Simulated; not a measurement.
Reactions of C2H5GeNO, SMILES `NC#C[O][GeH3]`.

Gas-phase electronic energies from the program, PBE0-D4/def2-TZVP geometries. CCSD(T)/CBS is the MP2 limit (def2-TZVPP, def2-QZVPP) plus CCSD(T) − MP2 in def2-TZVPP, frozen cores. This one scheme is used for every species. DFT in def2-TZVPP. B3LYP here is the variant with VWN-RPA as its local correlation; programs differ in this. For Ge outer-core shells are correlated without core-valence functions, which leaves a few kJ/mol of doubt a bond. Scalar relativity is left out up to krypton. One conformer a species, not always the lowest.

```tsv
reaction	B2PLYP (kJ/mol)	PBE0-D4 (kJ/mol)	r2SCAN-D4 (kJ/mol)	B3LYP-D4 (kJ/mol)	CCSD(T)/CBS(def2) (kJ/mol)
`NC#C[O][GeH3]` + `CBF` → `C[B](F)[GeH3]` + `NC#CO`	52	35	42	47	44
`NC#C[O][GeH3]` + H–F → `NC#CF` + `[OH][GeH3]`	56	58	56	57	62
`NC#C[O][GeH3]` + `C=C(F)F` → `FC(F)=[CH][GeH3]` + `NC#CO`	44	34	40	43	38
`NC#C[O][GeH3]` + `c1ccccc1` → `[GeH3][c]1ccccc1` + `NC#CO`	54	43	50	51	44
`NC#C[O][GeH3]` + `[CH3][Al]([OH])[F]` → `[CH3][Al]([F])[O][GeH3]` + `NC#CO`	-2	-3	-2	-2	-2
`NC#C[O][GeH3]` + `NB(O)F` → `OB(F)[NH][GeH3]` + `NC#CO`	22	17	22	21	17
```

Largest T1 diagnostic: 0.013, for `NC#C[O][GeH3]`.

Wall-clock times of runs on species here: PBE0-D4/def2-TZVP vibrational analysis (10 runs), 1.2 s to 3.5 min each. They ran on 2 to 4 threads of various AMD EPYC and Intel Xeon processors (where recorded), plus one NVIDIA H100 GPU for one of the runs. Some shared hosts and GPUs; development build.
